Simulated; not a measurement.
Computed with an electronic-structure code on PBE0-D4/def2-TZVP structures; ΔE is electronic, products minus reactants. CCSD(T)/CBS adds triple-zeta CCSD(T) − MP2 to the extrapolated MP2 energy (def2 sets, frozen cores). Functionals use def2-TZVPP. One conformer a species, not always the lowest.

`F[C]1=C([SiH3])[CH2][AlH]1` + `C=[N][AlH][SiH3]` → `C=[N][Al]([SiH3])[SiH3]` + `F[C]1=C[CH2][AlH]1`  (formal exchange of groups at the Si–C bond)

```csv
level,ΔE (kcal/mol)
PBE-D4,-3.4
PBE0-D4,-3.0
B2PLYP,-0.4
SCS-MP2/def2-QZVPP,1.5
```

Task: What does CCSD(T)/CBS give? (Estimate.)

Result: the program gave: -0.6 kcal/mol. The listed levels differ from it by -2.8, -2.4, 0.2, 2.1 kcal/mol.

Largest T1 diagnostic among the species: 0.016.

The D4 term adds +1.2 kcal/mol with B3LYP and +0.6 kcal/mol with PBE0; it sums over pairs of atoms, weighted by their polarisabilities, and B3LYP, whose exchange is more repulsive, gets the larger term.

B3LYP here is the variant with VWN-RPA as its local correlation; programs differ in this.

CCSD(T)/CBS has its own doubt, a few kJ/mol and more with outer-core shells, so smaller differences from it don't rank the levels.

Wall-clock times of runs on species here (9 to 13 atoms): PBE-D4/def2-TZVPP single point (4 runs), 2.6 to 3.7 s each; PBE0-D4/def2-TZVP vibrational analysis (3 runs), 2.1 to 4.7 min each. They ran on 2 to 4 threads of various Arm Neoverse and Intel Xeon processors (where recorded). Some hosts were shared with other jobs. The program was a development build.
